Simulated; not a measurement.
Input:

Input:
```yaml
crystal:
  periodic: [false, false, false]
  atoms:
    - {symbol: O, position_ang: [1.42178023, -0.15785977, -0.27437465]}
    - {symbol: S, position_ang: [0.12557724, -0.00871813, 0.29948988]}
    - {symbol: F, position_ang: [-0.61887949, 1.23295668, -0.16291058]}
    - {symbol: F, position_ang: [-0.86817359, -1.07713799, -0.12562729]}
basis:
  gaussian:
    orbitals: def2-SVP
hamiltonian:
  xc: {name: PBE0}
total_charge: 1
magnetization: {spin_polarized: true, initial_magnetization: 1}
```

Question: What final total energy does it print?

Answer: -671.85606 Eh (PBE0/def2-SVP). The basis has 60 functions.
